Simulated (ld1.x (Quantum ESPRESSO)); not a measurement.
# francium: one change to a TM potential, before and after

francium (Fr), norm-conserving Troullier–Martins (Kleinman–Bylander form), made with ld1.x (Quantum ESPRESSO) 7.5 (LDA (PZ), fully relativistic). Core [Rn], reference 6d0 7s1 7p0. Waves: 7p (bound, empty): rc 3.90 bohr; 6d (bound, empty): rc 4.20 bohr; 7s (bound): rc 3.45 bohr. Local part: the s channel. Core correction: Bessel-smoothed model core inside 2.35 bohr.

Open shells are filled in proportion to 2j + 1 (rel_dist='average').

All-electron outer shells of the reference configuration (LDA (PZ), scalar-relativistic, ld1.x):

```csv
shell,level (eV),outermost node (bohr),outermost maximum (bohr)
6s,-28.70,0.88,1.58
6p,-12.34,1.01,1.93
7s,-2.34,2.12,4.52
7p,-0.65,2.80,6.83
6d,-0.31,1.29,4.36
```

Change: all radii but the core radius scaled by about 1.28 (s 4.40, p 4.98, d 5.36 bohr).

Cutoffs: the cutoffs (Ry, on a coarse ladder) from which the occupation-weighted sum of valence levels, in a spherical-Bessel basis at the reference potential, stays within 10 and 1 mRy of its value at 400 Ry; they do not see the model core or the augmentation charge, which bear on the density cutoff. Errors are all-electron minus pseudo energies relative to the spin-unpolarised reference configuration.

Problem. Predict the effect on cutoff, ghosts and configuration errors.

Solution. Both files are very soft, the changed one slightly softer (loose and tight cutoff 6 and 8 Ry → 6 and 6 Ry on this coarse ladder); the bound ghost in p disappears; of the 4 tests that both files solve, the error grows in 2 and shrinks in 0 by more than 15 % and 0.3 meV (median size 3.6 → 4.1 meV).

```csv
quantity,base,changed
"cutoff, loose",6 Ry,6 Ry
"cutoff, tight",8 Ry,6 Ry
bound ghosts,"p1/2, p3/2",none
"error for 6d0 7s0.5 7p0, meV [ΔE 1.63 eV]",-5.6,-5.9
"error for 6d0 7s0 7p1, meV [ΔE 1.71 eV]",-14,-17
"error for 6d1 7s0 7p0, meV [ΔE 1.99 eV]",-1.5,-2.2
"error for 6d0.5 7s0.5 7p0, meV [ΔE 1.00 eV]",-0.5,-0.7
```

Base: The cutoffs count occupied waves only; the empty 7p level needs 15 Ry at the loose tolerance. A true bound ghost makes a file unfit for plane-wave use even where its test errors are small: the radial tests pick states by their node count and pass the ghost by.

Cost: two timed runs behind this took 1.4 s of wall time each, on one thread (processor not recorded).
